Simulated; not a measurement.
Values are calculated unless marked as measured or tabulated.
U XLII, configuration [Kr] 4d10 4f5 (the NIST ground configuration). Code: a radial shooting solver on a logarithmic mesh with Libxc functionals. Model: scalar-relativistic Kohn-Sham, LDA (Slater exchange, VWN5 correlation), spin-polarised, spherical densities, finite nucleus; open shells are filled with parallel spins first (spin-orbit coupling, left out, can overturn this in heavy ions); Fermi nuclear charge, rms radius 5.8571 fm.

Normalised radial functions P(r) = r R(r), r in bohr:

| r | 4s down | 4p up | 4f up |
|---|---|---|---|
| 0.001816 | 0.4357 | 0.0302 | 0.0000 |
| 0.002048 | 0.4631 | 0.0366 | 0.0000 |
| 0.002309 | 0.4903 | 0.0442 | 0.0000 |
| 0.002603 | 0.5166 | 0.0534 | 0.0000 |
| 0.002935 | 0.5414 | 0.0644 | 0.0000 |
| 0.003309 | 0.5638 | 0.0776 | 0.0000 |
| 0.003761 | 0.5840 | 0.0945 | 0.0000 |
| 0.00424 | 0.5981 | 0.1134 | 0.0000 |
| 0.004781 | 0.6061 | 0.1359 | 0.0000 |
| 0.00539 | 0.6063 | 0.1624 | 0.0000 |
| 0.006078 | 0.5970 | 0.1934 | 0.0001 |
| 0.006853 | 0.5762 | 0.2296 | 0.0001 |
| 0.007726 | 0.5420 | 0.2714 | 0.0002 |
| 0.008711 | 0.4922 | 0.3192 | 0.0003 |
| 0.009822 | 0.4252 | 0.3731 | 0.0004 |
| 0.01107 | 0.3395 | 0.4332 | 0.0007 |
| 0.01249 | 0.2344 | 0.4990 | 0.0010 |
| 0.01408 | 0.1101 | 0.5692 | 0.0015 |
| 0.01587 | -0.0318 | 0.6421 | 0.0024 |
| 0.0179 | -0.1877 | 0.7148 | 0.0036 |
| 0.02018 | -0.3520 | 0.7832 | 0.0055 |
| 0.02275 | -0.5163 | 0.8418 | 0.0083 |
| 0.02565 | -0.6696 | 0.8839 | 0.0124 |
| 0.02892 | -0.7980 | 0.9013 | 0.0185 |
| 0.03261 | -0.8859 | 0.8849 | 0.0275 |
| 0.03677 | -0.9165 | 0.8254 | 0.0403 |
| 0.04146 | -0.8742 | 0.7143 | 0.0586 |
| 0.04674 | -0.7473 | 0.5461 | 0.0844 |
| 0.0527 | -0.5312 | 0.3196 | 0.1200 |
| 0.05942 | -0.2320 | 0.0407 | 0.1685 |
| 0.067 | 0.1304 | -0.2754 | 0.2333 |
| 0.07554 | 0.5205 | -0.6033 | 0.3180 |
| 0.08517 | 0.8883 | -0.9068 | 0.4259 |
| 0.09603 | 1.1739 | -1.1421 | 0.5597 |
| 0.1083 | 1.3164 | -1.2630 | 0.7204 |
| 0.1221 | 1.2658 | -1.2285 | 0.9061 |
| 0.1376 | 0.9972 | -1.0139 | 1.1114 |
| 0.1552 | 0.5226 | -0.6199 | 1.3261 |
| 0.1764 | -0.1492 | -0.0398 | 1.5486 |
| 0.1989 | -0.8366 | 0.5836 | 1.7303 |
| 0.2242 | -1.4644 | 1.1916 | 1.8639 |
| 0.2528 | -1.9263 | 1.6884 | 1.9289 |
| 0.285 | -2.1504 | 1.9960 | 1.9103 |
| 0.3214 | -2.1183 | 2.0745 | 1.8029 |
| 0.3624 | -1.8691 | 1.9334 | 1.6138 |
| 0.4086 | -1.4838 | 1.6267 | 1.3622 |
| 0.4606 | -1.0584 | 1.2356 | 1.0767 |
| 0.5194 | -0.6745 | 0.8434 | 0.7901 |
| 0.5856 | -0.3807 | 0.5134 | 0.5329 |
| 0.6603 | -0.1882 | 0.2758 | 0.3265 |
| 0.7444 | -0.0803 | 0.1291 | 0.1794 |
| 0.8394 | -0.0292 | 0.0518 | 0.0872 |
| 0.9464 | -0.0088 | 0.0176 | 0.0368 |
| 1.067 | -0.0022 | 0.0049 | 0.0133 |

4s down: eigenvalue -2899.0 eV, 3 radial nodes at r = 0.0155, 0.0643, 0.172 bohr, <r> = 0.308 bohr, 90 % of the charge inside 0.438 bohr. 4p up: eigenvalue -2557.7 eV, 2 radial nodes at r = 0.0604, 0.178 bohr, <r> = 0.326 bohr, 90 % of the charge inside 0.467 bohr. 4f up: eigenvalue -1880.2 eV, 0 radial nodes, <r> = 0.308 bohr, 90 % of the charge inside 0.461 bohr.

The calculation behind this took 0.2 s on one thread (processor not recorded).
